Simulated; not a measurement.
Values are calculated unless marked as measured or tabulated.
Yb4+, configuration [Xe] 4f11 5d1 (not the ground configuration). Code: a radial shooting solver on a logarithmic mesh with Libxc functionals. Model: scalar-relativistic Kohn-Sham, exchange-only B88, spin-polarised, spherical densities, finite nucleus; open shells are filled with parallel spins first (spin-orbit coupling, left out, can overturn this in heavy ions); Fermi nuclear charge, rms radius 5.3108 fm.

Normalised radial functions P(r) = r R(r), r in bohr:

r           5s up   4f up    5d up
0.003162   0.1273  0.0000   0.0001
0.004251   0.1496  0.0000   0.0002
0.005715   0.1693  0.0000   0.0005
0.007684   0.1811  0.0000   0.0011
0.01033    0.1770  0.0001   0.0023
0.01389    0.1468  0.0002   0.0051
0.01882    0.0782  0.0006   0.0110
0.02531   -0.0282  0.0017   0.0224
0.03403   -0.1579  0.0048   0.0438
0.04575   -0.2646  0.0128   0.0803
0.06151   -0.2724  0.0327   0.1349
0.08269   -0.1158  0.0778   0.2008
0.1112     0.1746  0.1704   0.2501
0.1495     0.4009  0.3372   0.2310
0.201      0.2910  0.5903   0.0933
0.2702    -0.1843  0.8948  -0.1463
0.3633    -0.5880  1.1511  -0.3544
0.4884    -0.3817  1.2362  -0.3451
0.6566     0.3733  1.1039  -0.0523
0.8828     1.0142  0.8246   0.3861
1.187      1.0548  0.5131   0.7365
1.596      0.6464  0.2589   0.8294
2.146      0.2393  0.1002   0.6570
2.885      0.0493  0.0270   0.3626
3.878      0.0048  0.0044   0.1279
5.214      0.0002  0.0003   0.0250
7.01       0.0000  0.0000   0.0022

5s up: eigenvalue -107.64 eV, 4 radial nodes at r = 0.0236, 0.0939, 0.244, 0.574 bohr, <r> = 1.15 bohr, 90 % of the charge inside 1.64 bohr. 4f up: eigenvalue -65.580 eV, 0 radial nodes, <r> = 0.670 bohr, 90 % of the charge inside 1.11 bohr. 5d up: eigenvalue -40.288 eV, 2 radial nodes at r = 0.228, 0.682 bohr, <r> = 1.78 bohr, 90 % of the charge inside 2.66 bohr.

The calculation behind this took 0.28 s of wall time on one thread (processor not recorded).
